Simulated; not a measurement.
Zr, configuration [Ar] 3d10 4s2 4p5.75 4d2.25 5s2 (fractional occupations, a model configuration).

Calculated with a radial shooting solver on a logarithmic mesh with Libxc functionals: Dirac Kohn-Sham, revPBE, spin-unpolarised, spherical densities, point nucleus; open shells are shared between the two j in proportion to 2j + 1.

Energy parts (eV):
| part | energy |
|---|---|
| total | -97930.512 |
| kinetic | 101204.905 |
| electron-nucleus | -236305.126 |
| Hartree | 40278.156 |
| exchange-correlation | -3108.448 |

Orbitals (lengths in bohr, moments of r in powers of bohr; <r^-3> diverges for s and p1/2; r(max) is where P^2 peaks):
orbital     occ.  eigenvalue (eV)   r(max)  <r^-3>
1s1/2          2        -17819.23  0.02413       -
2s1/2          2        -2469.333   0.1371       -
2p1/2          2        -2260.185   0.1070       -
2p3/2          4        -2174.333   0.1106    2034
3s1/2          2        -405.4830   0.4083       -
3p1/2          2        -327.6470   0.3963       -
3p3/2          4        -313.9791   0.4054   327.8
3d3/2          4        -176.8902   0.3460   46.46
3d5/2          6        -174.3930   0.3487   44.49
4s1/2          2         -54.9930    1.078       -
4p1/2    1.91667         -34.1145    1.162       -
4p3/2    3.83333         -32.3336    1.187   42.81
5s1/2          2          -4.4423    3.146       -
4d3/2        0.9          -3.8830    1.571   2.588
4d5/2       1.35          -3.7491    1.585   2.451

The highest occupied level is 4d5/2 at -3.749 eV. Summed over all electrons, <r^2> = 66.04 bohr^2, which gives a Langevin (diamagnetic) susceptibility term of -52.3 x 10^-6 cm^3/mol. The density falls to 0.001 e/bohr^3 at r = 5.07 bohr.

Time and hardware: the run behind this took 0.11 s of wall time on one thread (processor not recorded).
